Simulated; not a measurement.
```xyz
11

C     1.873   -1.442   -0.756
O     0.766   -0.603   -0.701
Y    -0.922    0.452   -0.689
C    -1.295    1.528    1.363
Cl   -2.893   -0.020   -2.129
H     1.864   -2.054   -1.666
H     1.895   -2.119    0.107
H     2.803   -0.862   -0.748
H    -1.429    0.799    2.175
H    -2.199    2.151    1.362
H    -0.463    2.171    1.680
```

Total charge 0; spin multiplicity 1. Y takes the def2 core potential.

Problem. List the B3LYP/def2-TZVPP orbital energies in eV. (Estimate.)

Solution. The program gave: Occupied: -2761.19, -520.15, -278.01, -275.32, -255.94, -194.88, -194.88, -194.86, -51.13, -30.08, -29.71, -29.34, -26.24, -20.71, -18.04, -17.60, -12.21, -12.20, -12.18, -10.12, -10.09, -8.87, -8.32, -8.25, -7.98, -7.88, -6.50. Lowest empty: -2.32, -0.92, -0.48, -0.07, 0.01, 0.29, 0.39, 0.95.

B3LYP here is the variant with VWN-RPA as its local correlation; programs differ in this.
